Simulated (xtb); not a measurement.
xtb input (GFN1-xTB):

```bash
xtb mol.xyz --gfn 1 --sp --chrg 1 --uhf 0
```
mol.xyz:
```
17

C      2.66833323     0.64000169    -0.50376979
C      1.49614703    -0.14885321     0.07224085
C      0.16098951     0.46573101    -0.34471914
C     -1.06440459    -0.18465485     0.12773369
O     -0.94124666    -1.35798936     0.61776455
C     -2.38068428     0.47285149     0.06617746
H      2.65923635     1.67618312    -0.16075641
H      2.64794578     0.64338981    -1.59512356
H      3.61173823     0.19550606    -0.19064570
H      1.53937031    -1.18639894    -0.26229280
H      1.55355509    -0.16711335     1.16287367
H      0.05317962     0.46418948    -1.44495238
H      0.08462130     1.53058405    -0.09115576
H     -2.43942327     1.15065539    -0.78458676
H     -2.47171302     1.09149905     0.96999171
H     -3.20865767    -0.23656138     0.05249095
H     -1.78216476    -1.76847534     0.89606205
```

Output:

```
           -------------------------------------------------
          |                Calculation Setup                |
           -------------------------------------------------

           -------------------------------------------------
          |                 G F N 1 - x T B                 |
           -------------------------------------------------

        Reference                      10.1021/acs.jctc.7b00118
      * Hamiltonian:
        H0-scaling (s, p, d)           1.850000    2.250000    2.000000
        zeta-weighting                 0.000000
      * Dispersion:
        s8                             2.400000
        a1                             0.630000
        a2                             5.000000
        s9                             0.000000
      * Repulsion:
        kExp                           1.500000
        rExp                           1.000000
      * Coulomb:
        alpha                          2.000000
        third order                    atomic
        anisotropic                    false
      * Halogen bond correction:
        rad-scale                      1.300000
        damping                        0.440000

          ...................................................
          :                      SETUP                      :
          :.................................................:
          :  # basis functions                  46          :
          :  # atomic orbitals                  46          :
          :  # shells                           34          :
          :  # electrons                        36          :
          :  # halogen bonds                     0          :
          :  max. iterations                   250          :
          :  Hamiltonian                  GFN1-xTB          :
          :  restarted?                      false          :
          :  GBSA solvation                  false          :
          :  PC potential                    false          :
          :  electronic temp.          300.0000000     K    :
          :  accuracy                    1.0000000          :
          :  -> integral cutoff          0.2500000E+02      :
          :  -> integral neglect         0.1000000E-07      :
          :  -> SCF convergence          0.1000000E-05 Eh   :
          :  -> wf. convergence          0.2000000E-04 e    :
          :  Broyden damping             0.4000000          :
          :  net charge                          1          :
          :  unpaired electrons                  0          :
          ...................................................

 iter      E             dE          RMSdq      gap      omega  full diag
   1    -20.8718199 -0.208718E+02  0.764E+00    5.77       0.0  T
   2    -20.9816610 -0.109841E+00  0.454E+00    3.08       1.0  T
   3    -20.9819550 -0.294023E-03  0.123E+00    2.61       1.0  T
   4    -20.9859798 -0.402484E-02  0.141E-01    2.16       1.0  T
   5    -20.9861751 -0.195303E-03  0.443E-02    2.37       1.0  T
   6    -20.9861957 -0.205461E-04  0.157E-02    2.35       1.5  T
   7    -20.9862008 -0.516668E-05  0.384E-03    2.37       6.3  T
   8    -20.9862009 -0.988012E-07  0.392E-04    2.38      61.9  T
   9    -20.9862009 -0.182664E-08  0.669E-05    2.38     362.4  T
  10    -20.9862009 -0.289333E-10  0.164E-05    2.38    1482.8  T

   *** convergence criteria satisfied after 10 iterations ***

         #    Occupation            Energy/Eh            Energy/eV
      -------------------------------------------------------------
         1        2.0000           -1.0699708             -29.1154
       ...           ...                  ...                  ...
        12        2.0000           -0.7359395             -20.0259
        13        2.0000           -0.7267053             -19.7747
        14        2.0000           -0.6957665             -18.9328
        15        2.0000           -0.6813834             -18.5414
        16        2.0000           -0.6504139             -17.6987
        17        2.0000           -0.6356991             -17.2983
        18        2.0000           -0.6286009             -17.1051 (HOMO)
        19                         -0.5412921             -14.7293 (LUMO)
        20                         -0.3568983              -9.7117
        21                         -0.3342484              -9.0954
        22                         -0.3069272              -8.3519
        23                         -0.2790803              -7.5942
       ...                                ...                  ...
        46                          0.3299639               8.9788
      -------------------------------------------------------------
                  HL-Gap            0.0873088 Eh            2.3758 eV
             Fermi-level           -0.5849465 Eh          -15.9172 eV

 SCC (total)                   0 d,  0 h,  0 min,  0.013 sec
 SCC setup                      ...        0 min,  0.000 sec (  0.878%)
 Dispersion                     ...        0 min,  0.000 sec (  0.619%)
 classical contributions        ...        0 min,  0.000 sec (  0.240%)
 integral evaluation            ...        0 min,  0.003 sec ( 23.761%)
 iterations                     ...        0 min,  0.003 sec ( 23.583%)
 molecular gradient             ...        0 min,  0.007 sec ( 49.944%)
 printout                       ...        0 min,  0.000 sec (  0.866%)

         :::::::::::::::::::::::::::::::::::::::::::::::::::::
         ::                     SUMMARY                     ::
         :::::::::::::::::::::::::::::::::::::::::::::::::::::
         :: total energy             -20.728348623929 Eh    ::
         :: gradient norm              0.022051295763 Eh/a0 ::
         :: HOMO-LUMO gap              2.375793810208 eV    ::
         ::.................................................::
         :: SCC energy               -20.986200930267 Eh    ::
         :: -> electrostatic           0.135414836143 Eh    ::
         :: repulsion energy           0.263466731469 Eh    ::
         :: dispersion energy         -0.005614425131 Eh    ::
         :: halogen bond corr.         0.000000000000 Eh    ::
         :: add. restraining           0.000000000000 Eh    ::
         :: total charge               1.000000000000 e     ::
         :::::::::::::::::::::::::::::::::::::::::::::::::::::

           -------------------------------------------------
          |                Property Printout                |
           -------------------------------------------------

    * Orbital Energies and Occupations

         #    Occupation            Energy/Eh            Energy/eV
      -------------------------------------------------------------
         1        2.0000           -1.0699708             -29.1154
       ...           ...                  ...                  ...
         6        2.0000           -0.8343801             -22.7046
         7        2.0000           -0.8115355             -22.0830
         8        2.0000           -0.7746522             -21.0794
         9        2.0000           -0.7624241             -20.7466
        10        2.0000           -0.7507818             -20.4298
        11        2.0000           -0.7375455             -20.0696
        12        2.0000           -0.7359395             -20.0259
        13        2.0000           -0.7267053             -19.7747
        14        2.0000           -0.6957665             -18.9328
        15        2.0000           -0.6813834             -18.5414
        16        2.0000           -0.6504139             -17.6987
        17        2.0000           -0.6356991             -17.2983
        18        2.0000           -0.6286009             -17.1051 (HOMO)
        19                         -0.5412921             -14.7293 (LUMO)
        20                         -0.3568983              -9.7117
        21                         -0.3342484              -9.0954
        22                         -0.3069272              -8.3519
        23                         -0.2790803              -7.5942
        24                         -0.2627942              -7.1510
        25                         -0.2612912              -7.1101
        26                         -0.2562844              -6.9739
        27                         -0.2535982              -6.9008
        28                         -0.2127948              -5.7904
        29                         -0.1843258              -5.0158
       ...                                ...                  ...
        46                          0.3299639               8.9788
      -------------------------------------------------------------
                  HL-Gap            0.0873088 Eh            2.3758 eV
             Fermi-level           -0.5849465 Eh          -15.9172 eV

  Mulliken/CM5 charges         n(s)   n(p)   n(d)
     1C    -0.08726 -0.23858   1.010  3.077  0.000
     2C    -0.03158 -0.14226   1.029  3.003  0.000
     3C    -0.06079 -0.16159   1.046  3.014  0.000
     4C     0.41421  0.41718   1.106  2.480  0.000
     5O    -0.37658 -0.58426   1.677  4.699  0.000
     6C    -0.12513 -0.26863   1.030  3.095  0.000
     7H     0.04812  0.09973   0.952  0.000  0.000
     8H     0.04826  0.09987   0.952  0.000  0.000
     9H     0.07009  0.12154   0.930  0.000  0.000
    10H     0.05865  0.11644   0.941  0.000  0.000
    11H     0.05644  0.11319   0.944  0.000  0.000
    12H     0.12084  0.17723   0.879  0.000  0.000
    13H     0.09446  0.15104   0.906  0.000  0.000
    14H     0.11023  0.16324   0.890  0.000  0.000
    15H     0.13276  0.18540   0.867  0.000  0.000
    16H     0.10081  0.15513   0.899  0.000  0.000
    17H     0.42646  0.59531   0.574  0.000  0.000

Wiberg/Mayer (AO) data.
largest (>0.10) Wiberg bond orders for each atom

 ---------------------------------------------------------------------------
     #   Z sym  total        # sym  WBO       # sym  WBO       # sym  WBO
 ---------------------------------------------------------------------------
     1   6 C    3.989 --     2 C    1.016     8 H    0.985     7 H    0.985
                             9 H    0.979
     2   6 C    3.975 --     1 C    1.016     3 C    0.984    10 H    0.975
                            11 H    0.974
     3   6 C    3.964 --     4 C    1.094     2 C    0.984    13 H    0.928
                            12 H    0.878
     4   6 C    3.720 --     5 O    1.374     3 C    1.094     6 C    1.080
     5   8 O    2.309 --     4 C    1.374    17 H    0.798
     6   6 C    3.979 --     4 C    1.080    16 H    0.964    14 H    0.957
                            15 H    0.907
     7   1 H    0.998 --     1 C    0.985
     8   1 H    0.998 --     1 C    0.985
     9   1 H    0.996 --     1 C    0.979
    10   1 H    1.001 --     2 C    0.975
    11   1 H    1.000 --     2 C    0.974
    12   1 H    0.991 --     3 C    0.878
    13   1 H    0.995 --     3 C    0.928
    14   1 H    0.988 --     6 C    0.957
    15   1 H    0.983 --     6 C    0.907
    16   1 H    0.987 --     6 C    0.964
    17   1 H    0.828 --     5 O    0.798
 ---------------------------------------------------------------------------

Topologies differ in total number of bonds
Writing topology from bond orders to xtbtopo.mol

 dipole moment from electron density (au)
     X       Y       Z
  -2.4782  -0.0384   0.2159  total (Debye):    6.324

           -------------------------------------------------
          | TOTAL ENERGY              -20.728348623929 Eh   |
          | GRADIENT NORM               0.022051295763 Eh/α |
          | HOMO-LUMO GAP               2.375793810208 eV   |
           -------------------------------------------------

------------------------------------------------------------------------
------------------------------------------------------------------------
Note: The following floating-point exceptions are signalling: IEEE_DENORMAL
normal termination of xtb
 total:
 SCF:
```

It need not be the lowest isomer of its formula.
